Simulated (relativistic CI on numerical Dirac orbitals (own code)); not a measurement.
Radial parameters of Rf LIX

Computed by Dirac-Coulomb-Breit CI, separate exchange-only KLI orbitals for each configuration, a model potential for QED, unscaled Slater integrals (own radial code, finite nucleus).

Slater integrals F^k, G^k are unscaled and averaged over j, outside the closed core [Ar] 3d10; ζ comes from projecting the Hamiltonian with its Breit term on Σ l·s of the shell.

- 4s2.4p6.4d9.4f: ζ(4d) = 329290, F^2(4d,4f) = 377280, F^4(4d,4f) = 244200, G^1(4d,4f) = 366220, G^3(4d,4f) = 258460, G^5(4d,4f) = 191720, ζ(4f) = 72282 cm⁻¹; <r>(4d) = 0.2667, <r^2>(4d) = 0.08154, <r>(4f) = 0.2447, <r^2>(4f) = 0.06764 (bohr units).
- 4s2.4p5.4d10.4f: ζ(4p) = 2.9861e+06, F^2(4p,4f) = 384300, G^2(4p,4f) = 294880, G^4(4p,4f) = 218760, ζ(4f) = 72094 cm⁻¹; <r>(4p) = 0.2635, <r^2>(4p) = 0.07915, <r>(4f) = 0.2447, <r^2>(4f) = 0.06764 (bohr units).
- 4s.4p6.4d10.4f: G^3(4s,4f) = 279130, ζ(4f) = 72663 cm⁻¹; <r>(4s) = 0.2473, <r^2>(4s) = 0.06915, <r>(4f) = 0.2445, <r^2>(4f) = 0.06757 (bohr units).

Averages of the first 10 configurations, taken without configuration mixing, which lowers the lowest level and can move excited configurations by several eV; other configurations of the list can lie among them:

| Configuration | Parity | States | Average energy above the lowest level (eV) |
| --- | --- | --- | --- |
| 4s2.4p6.4d10 | even | 1 | 0.2 |
| 4s2.4p6.4d9.4f | odd | 140 | 411.9 |
| 4s2.4p5.4d10.4f | even | 84 | 980.0 |
| 4s.4p6.4d10.4f | odd | 28 | 1561.3 |
| 4s2.4p6.4d9.5s | even | 20 | 1093.6 |
| 4s2.4p6.4d9.5p | odd | 60 | 1345.3 |
| 4s2.4p6.4d9.5d | even | 100 | 1594.1 |
| 4s2.4p5.4d10.5s | odd | 12 | 1663.1 |
| 4p6.4d10.4f2 | even | 91 | 3127.2 |
| 4p6.4d9.4f3 | odd | 3640 | 3540.2 |

Time and hardware: the run behind this took 3.3 s (wall time) on one thread of Arm Neoverse N1. The host was shared, so the time is rough.
